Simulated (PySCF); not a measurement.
**A survey of 17O NMR shifts**

[PySCF 2.14: geometry from GFN2-xTB; GIAO PBE0/pcSseg-1 shieldings; a single conformation; gas phase; one averaged value for each set of equivalent atoms; non-relativistic Hamiltonian]

Shieldings were converted by a linear fit to measured shifts: 17O: δ = 266.70 − 0.911σ (rms 10.7 ppm, 155 shifts, 12.2 ppm with the 3 outliers that the fit left out vs liquid water, solution or neat liquid). A few per cent of atoms miss by over 2 rms, more outside the fitted compound classes.

(1) Give the 17O shifts of `CC(=O)OC1CCCC1`, `CCO[C@@H]1CCC(=O)C1`, `O=C(OC(F)(F)F)[SiH2]F`.

(2) Match the shifts 463.8, 328.5, 3.2 ppm to `CO[C@H]1CC[C@H](C)CC1`, `Cc1cscc(F)c1=O`, `C[C@@H](Cl)CC(=O)N(C)C`.

Answers

(1) 
```json
{"compound": "[CH3:1][C:2](=[O:3])[O:4][CH:5]1[CH2:6][CH2:7][CH2:8][CH2:9]1", "environment": "O3: ester carbonyl oxygen", "δ (ppm)": "347.2"}
{"compound": "[CH3:1][C:2](=[O:3])[O:4][CH:5]1[CH2:6][CH2:7][CH2:8][CH2:9]1", "environment": "O4: ester alkoxy oxygen", "δ (ppm)": "177.7"}
{"compound": "[CH3:1][CH2:2][O:3][C@@H:4]1[CH2:5][CH2:6][C:7](=[O:8])[CH2:9]1", "environment": "O8: ketone oxygen", "δ (ppm)": "567.7"}
{"compound": "[CH3:1][CH2:2][O:3][C@@H:4]1[CH2:5][CH2:6][C:7](=[O:8])[CH2:9]1", "environment": "O3: ether oxygen", "δ (ppm)": "26.6"}
{"compound": "[O:1]=[C:2]([O:3][C:4]([F:5])([F:6])[F:7])[SiH2:8][F:9]", "environment": "O1: ester carbonyl oxygen", "δ (ppm)": "465.2"}
{"compound": "[O:1]=[C:2]([O:3][C:4]([F:5])([F:6])[F:7])[SiH2:8][F:9]", "environment": "O3: ester alkoxy oxygen", "δ (ppm)": "215.5"}
```

(2) 463.8: Cc1cscc(F)c1=O (carbonyl oxygen); 328.5: C[C@@H](Cl)CC(=O)N(C)C (amide-type carbonyl oxygen); 3.2: CO[C@H]1CC[C@H](C)CC1 (ether oxygen).

Timing: 6 timed runs behind this (PBE0/pcSseg-1 NMR shielding; inputs of 11 to 25 atoms) took 37 to 88 s of wall time each (median 57 s), on one thread of Arm Neoverse V2 or Intel Xeon at 2.5 GHz (where recorded). Some hosts were shared with other jobs.
